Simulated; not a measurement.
Cl$_{3}$H$_{3}$O$_{4}$SiSn (`O[Si](O)(O)[O][Sn]([Cl])([Cl])[Cl]`). The species carries charge 0 and has multiplicity 1. Sn takes the def2 core potential.

Z-matrix (Å, degrees):
```
Si
O 1 1.633
O 1 1.628 2 115.7
Sn 1 3.175 2 74.8 3 -127.3
O 1 1.624 2 107.8 3 119.3
O 1 1.633 2 103.1 3 -119.0
H 2 0.958 1 118.8 3 -84.0
H 3 0.958 1 117.6 2 -77.1
Cl 4 2.289 1 102.0 2 50.6
Cl 4 2.288 1 95.4 2 -62.6
Cl 4 2.289 1 129.4 2 177.3
H 5 0.958 1 117.2 2 -156.5
```

Task: What are the harmonic wavenumbers in cm⁻¹ at PBE0-D4/def2-TZVP (finite differences of forces, unscaled)? (Best estimate.)

Result: the program gave: 28, 40, 50, 92, 101, 116, 118, 135, 176, 223, 258, 273, 304, 351, 370, 384, 401, 406, 410, 593, 804, 829, 831, 855, 960, 997, 1018, 3930, 3931, 3934.

Task: Is this a minimum?

Result: Yes, all 30 modes are real.

Task: Give the ideal-gas thermochemistry at 298.15 K and 1 bar (rigid rotor, harmonic oscillator; point group C1, symmetry number 1).

Result: Zero-point energy 137.1 kJ/mol; H(298) − E = 176.1 kJ/mol; entropy 519.3 J/(mol·K), of which translation 180.8, rotation 134.3, vibration 204.1; G(298) − E = 21.3 kJ/mol. Modes under 100 cm⁻¹ are hindered rotations or soft bends, so the harmonic entropy is rough.

Task: And at 400, 500, 600, 800 and 1000 K?

Result: 
| T (K) | H − E (kJ/mol) | S (J/mol/K) | G − E (kJ/mol) |
| --- | --- | --- | --- |
| 400 | 196.8 | 578.8 | -34.7 |
| 500 | 218.8 | 627.7 | -95.1 |
| 600 | 241.7 | 669.6 | -160.0 |
| 800 | 289.6 | 738.3 | -301.1 |
| 1000 | 339.1 | 793.5 | -454.4 |

Wall times of runs on this molecule (12 atoms): PBE0-D4/def2-TZVP relaxation, 53 s; PBE0-D4/def2-TZVP vibrational analysis, 2.9 min. They ran on one NVIDIA H100 GPU, with 5 threads of AMD EPYC 7R13. The hosts and some GPUs were shared, so the times are rough. The program was a development build.
